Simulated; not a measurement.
Consider the redistribution: `C[SiH](Cl)N[SiH2]Cl` + `BO[CH2][AlH2]` → `BOC[SiH2]Cl` + `C[SiH](Cl)[NH][AlH2]`.

Gas-phase electronic energies from the program, PBE0-D4/def2-TZVP geometries. CBS: MP2 limit from def2 TZ/QZ plus the TZ coupled-cluster correction, frozen cores. Functionals use def2-TZVPP. B3LYP here is the variant with VWN-RPA as its local correlation; programs differ in this. Each species was taken in one conformer, which may not be the lowest.

Is it downhill or uphill in electronic energy at CCSD(T)/CBS, and by how much? (An estimate is asked.)

Computed: Downhill: ΔE = -47.3 kJ/mol.

What do these levels give: r2SCAN-D4, B3LYP-D4, PBE, r2SCAN, B3LYP, MP2/def2-TZVPP, CCSD/def2-TZVPP, CCSD(T)/def2-TZVPP, HF/def2-QZVPP, SCS-MP2/def2-QZVPP, MP2/CBS(def2), CCSD/CBS(def2)? (Estimate.)

Computed: r2SCAN-D4 -47.7, B3LYP-D4 -44.0, PBE -47.4, r2SCAN -48.6, B3LYP -48.8, MP2/def2-TZVPP -49.2, CCSD/def2-TZVPP -49.2, CCSD(T)/def2-TZVPP -49.3, HF/def2-QZVPP -49.7, SCS-MP2/def2-QZVPP -48.7, MP2/CBS(def2) -47.3, CCSD/CBS(def2) -47.2 kJ/mol.

Largest T1 diagnostic among the species: 0.014.

The D4 term adds +4.7 kJ/mol with B3LYP and +2.8 kJ/mol with PBE0; it sums over pairs of atoms, weighted by their polarisabilities, and B3LYP, whose exchange is more repulsive, gets the larger term.

Wall-clock times of runs on species here (10 to 13 atoms): PBE0-D4/def2-TZVPP single point (4 runs), 2.6 to 5.5 s each on 2 to 4 threads, plus one NVIDIA H100 GPU for one of the runs; PBE0-D4/def2-TZVP vibrational analysis, 2.4 min on 2 threads. They ran on various AMD EPYC, Arm Neoverse and Intel Xeon processors. The hosts and some GPUs were shared, so the times are rough. The program was a development build.
